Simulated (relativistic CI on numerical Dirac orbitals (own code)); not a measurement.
## Sensitivity of the levels of Ds97+ to α and to the nuclear radius

These numbers are calculated, not measured: Dirac-Coulomb-Breit CI, KLI orbitals optimised for each configuration, derivatives by finite differences, unscaled Slater integrals, QED left out (own radial code, finite nucleus).

Configurations in the expansion (outside the closed core [Ne]): 3s2 3p, 3s2 3d, 3s 3p2, 3p3, 3s 3p 3d, 3p 3d2, 3s 3d2, 3p2 3d. Levels of other configurations are missing.

With x = (α/α₀)² − 1 an excitation energy changes as ω = ω₀ + qx; K = 2q/ω₀ is the relative enhancement. Terms are leading LS components, so labels can repeat. The field-shift factor is F = δν/δ⟨r²⟩ for the transition from the lowest level.

Lowest level 3s2 3p 2P°_1/2.

| Level | ω₀ (cm⁻¹) | q (cm⁻¹) | K | F (GHz/fm²) |
| --- | --- | --- | --- | --- |
| 3s 3p2 4P_1/2 | 2752638 | 544300 | 0.395 | -236000 |
| 3s2 3p 2P°_3/2 | 22058710 | 3.81e+07 | 3.45 | -64600 |
| 3s 3p2 4P_3/2 | 24339661 | 3.849e+07 | 3.16 | -290000 |
| 3s 3p2 2D_5/2 | 24599620 | 3.85e+07 | 3.13 | -297000 |
| 3s2 3d 2D_3/2 | 24742077 | 3.843e+07 | 3.11 | -200000 |
| 3s 3p2 2P_1/2 | 25015657 | 3.854e+07 | 3.08 | -298000 |
| 3s2 3d 2D_3/2 | 25389865 | 3.853e+07 | 3.04 | -168000 |
| 3s 3p 3d 4F°_3/2 | 27156744 | 3.871e+07 | 2.85 | -305000 |
| 3s 3p 3d 2F°_5/2 | 27433188 | 3.875e+07 | 2.83 | -297000 |
| 3p3 2P°_3/2 | 27544360 | 3.896e+07 | 2.83 | -429000 |
| 3s 3p 3d 4D°_1/2 | 27856686 | 3.894e+07 | 2.8 | -297000 |
| 3s 3p 3d 2P°_3/2 | 28109879 | 3.908e+07 | 2.78 | -388000 |
| 3s2 3d 2D_5/2 | 29174894 | 4.278e+07 | 2.93 | -63400 |

At this charge energies of transitions that change n are usually good to better than 1 %, and those within a shell (Δn = 0) to a few per cent.
